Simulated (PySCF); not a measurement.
Geometry:
| atom | x (Å) | y (Å) | z (Å) |
| --- | --- | --- | --- |
| Ga1 | 0.042 | 0.016 | -1.980 |
| N2 | -0.005 | -0.002 | 0.171 |
| C3 | 0.634 | 1.223 | 0.652 |
| C4 | -1.404 | -0.056 | 0.596 |
| C5 | 0.723 | -1.183 | 0.636 |
| H6 | 0.641 | 1.261 | 1.756 |
| H7 | 0.093 | 2.096 | 0.263 |
| H8 | 1.669 | 1.266 | 0.284 |
| H9 | -1.941 | 0.818 | 0.203 |
| H10 | -1.875 | -0.962 | 0.193 |
| H11 | -1.483 | -0.065 | 1.699 |
| H12 | 0.249 | -2.088 | 0.232 |
| H13 | 1.759 | -1.142 | 0.274 |
| H14 | 0.725 | -1.237 | 1.740 |
| H15 | 1.615 | 0.045 | -2.184 |
| H16 | -0.761 | 1.361 | -2.225 |
| H17 | -0.707 | -1.354 | -2.251 |

Geometry: PBE0-D3(BJ)/def2-SVP; GIAO absolute shieldings from PySCF 2.14.0 with density-fitted response routines, gas phase, non-relativistic, averaged over equivalent atoms.

At PBE0/pcSseg-1 (pcSseg-2 on Ga) (191 basis functions, 100 s wall time (86 s CPU) on 1 thread of an Intel Xeon, shared host):
| atoms | σ (ppm) |
| --- | --- |
| Ga1 | 1461.0 |
| N2 | 221.3 |
| C3/C4/C5 | 135.6 |
| H15/H16/H17 | 26.89 |
| H6/H7/H8/H9/H10/H11/H12/H13/H14 | 28.89 |

Predict the values at B3LYP/pcSseg-1 (pcSseg-2 on Ga) on the same geometry.

## Answers


| atoms | σ at B3LYP/pcSseg-1 (pcSseg-2 on Ga) | change |
| --- | --- | --- |
| Ga1 | 1435.5 | -25.5 |
| N2 | 213.1 | -8.2 |
| C3/C4/C5 | 129.7 | -5.9 |
| H15/H16/H17 | 27.04 | +0.15 |
| H6/H7/H8/H9/H10/H11/H12/H13/H14 | 29.00 | +0.11 |

The largest change is at Ga1 (Ga bonded to N, 3 H). Cost: 191 basis functions, 74 s wall time (62 s CPU) on 1 thread of an Intel Xeon, shared host.

Relativistic effects, spin–orbit coupling among them, are left out; they matter for Ga and for the light atoms bonded to it.
